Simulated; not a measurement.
**Redistribution: C4H9Br + CH2BrF → C4H9F + CH2Br2**

Species: C4H9Br (1-bromobutane) `CCCCBr`, singlet; CH2BrF `FCBr`, singlet; C4H9F `CCCCF`, singlet; CH2Br2 (dibromomethane) `BrCBr`, singlet. The partners trade Br for F; both sit on C, so the bond types are kept.

Shapes, held fixed at every level: PBE0-D4/def2-TZVP. Flexible molecules stand in one conformer, not always the lowest. Programs: an electronic-structure code. Electronic energies: no zero-point or thermal term.

| level | kind | ΔE (kJ/mol) | less CCSD(T)/def2-TZVPP |
| --- | --- | --- | --- |
| HF/def2-TZVPP | Hartree–Fock | +13.9 | -0.8 |
| r2SCAN-D4/def2-TZVPP | meta-GGA | +17.6 | +2.9 |
| B3LYP-D4/def2-TZVPP | global hybrid | +14.7 | 0.0 |
| PBE0-D4/def2-TZVPP | global hybrid | +16.0 | +1.3 |
| wB97M-V/def2-TZVPP | range-separated hybrid | +14.7 | 0.0 |
| MP2/def2-TZVPP | perturbation theory | +14.8 | +0.1 |
| CCSD/def2-TZVPP | coupled cluster or CI | +13.9 | -0.8 |
| CCSD(T)/def2-TZVPP | coupled cluster or CI | +14.7 | 0.0 |

The highest level, CCSD(T)/def2-TZVPP, gives ΔE = +14.7 kJ/mol; the levels span +13.9 to +17.6. The column of differences is taken from that level and isn't an error. No measured value is set beside it here. Relativity is left out for Br unless named. Correlated rows may include outer-core shells of Br, which these sets cover unevenly.

Run times: 23 timed runs behind this (inputs of 5 to 14 atoms) took 0.85 s to 4.7 min of wall time each (median 5.5 s), on 2 to 4 threads of AMD EPYC 7R13 or Arm Neoverse V1 (where recorded), plus one NVIDIA H100 GPU for 6 of the runs. Some hosts and some GPUs were shared, so the times are rough. The program was a development build.
